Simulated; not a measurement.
Cost and result up the ladder for trans-MoCpMe(CO)2(P(NMe2)3) (C14H26MoN3O2P) (47 atoms). Total charge 0; singlet. Geometry: r2SCAN-D4/def2-SVP.

```xyz
47

C     0.8574   -2.0129   -1.9286
C     1.1237   -2.4422   -0.5876
C     2.5208   -2.3034   -0.3425
C     3.1118   -1.7584   -1.5120
C     2.0916   -1.5743   -2.4964
C     3.4037    1.1687   -1.2427
C     2.1746    0.7574    0.8980
C     0.3199   -1.0577    2.6635
C    -2.0036   -0.3847    2.6300
C    -0.1975    2.9491    0.6752
C    -2.4885    2.2128    0.7437
C    -2.3656   -1.8052   -0.3391
C    -2.2937    0.1546   -1.7546
C     0.8711    1.3188   -1.8158
Mo    1.5710   -0.1332   -0.7330
N    -0.7921   -0.5948    1.8563
N    -1.1096    1.8353    0.4885
N    -1.9792   -0.4138   -0.4559
O     2.6005    1.2490    1.8662
O     0.4869    2.1626   -2.5245
P    -0.5827    0.2108    0.3518
H    -0.1044   -2.0482   -2.4390
H     0.3926   -2.8500    0.1118
H     3.0440   -2.5602    0.5792
H     4.1669   -1.5156   -1.6365
H     2.2375   -1.1952   -3.5081
H     4.2794    0.8432   -0.6611
H     3.2580    2.2436   -1.0680
H     3.6076    1.0202   -2.3142
H     1.1886   -1.2742    2.0290
H     0.6321   -0.3194    3.4283
H     0.0329   -1.9880    3.1872
H    -2.2285   -1.2895    3.2230
H    -1.9120    0.4648    3.3366
H    -2.8599   -0.1977    1.9693
H    -0.5241    3.8029    0.0535
H     0.8187    2.6799    0.3653
H    -0.1665    3.2849    1.7313
H    -3.1668    1.3791    0.5249
H    -2.7658    3.0616    0.0904
H    -2.6457    2.5353    1.7924
H    -3.4659   -1.8932   -0.4019
H    -1.9407   -2.4380   -1.1452
H    -2.0416   -2.2128    0.6271
H    -1.7766   -0.3702   -2.5843
H    -3.3810    0.0865   -1.9370
H    -1.9993    1.2116   -1.7945
```

The program on 4 threads of AMD EPYC 7R13 on a shared host and a share (37 GiB) of an NVIDIA H100 80GB HBM3. Times are rough, and most runs start from the orbitals of an earlier one. PBE0-D4/def2-TZVP serves as the yardstick here, not as an exact answer. Differences are given only for rows in sets of like size (and for xTB, whose basis is part of the method), since another set adds its own error. Binding counts from free atoms at the same level (C triplet, Mo septet, N quartet, O triplet, P quartet, H doublet; other spins of the atoms weren't run), without zero-point energy or a counterpoise term.

In the def2 sets Mo takes a core potential; there is no spin–orbit coupling. Correlated methods freeze 24 core orbitals; core or outer-core shells of Mo are correlated, in sets that lack core-valence functions. The rows differ in basis, and correlated rows in double-zeta sets carry the largest basis error. Single mean-field runs in def2-SVP, def2-TZVP are fitted with def2-universal-jkfit. No other spin state of charge 0 was run.

Correlated methods converge slowly with the basis, most of all in double-zeta sets.

| level | functions | wall time | binding energy per atom (eV) | difference from PBE0-D4/def2-TZVP (eV) | remarks |
| --- | --- | --- | --- | --- | --- |
| PBE0-D4/def2-SVP | 445 | 2.5 s | 4.40 | – | – |
| PBE-D4/def2-SVP | 445 | 2.7 s | 4.52 | – | – |
| MP2/def2-SVP | 445 | 3.6 s | 4.22 | – | test for broken spin undecided |
| BHLYP-D4/def2-TZVP | 822 | 3.8 s | 4.17 | -0.19 | – |
| PBE0-D4/def2-TZVP | 822 | 5 s | 4.36 | 0.00 | – |
| PBE-D4/def2-TZVP (with forces) | 822 | 5.5 s | 4.47 | 0.11 | – |
| r2SCAN-D4/def2-TZVP | 822 | 5.5 s | 4.33 | -0.03 | – |
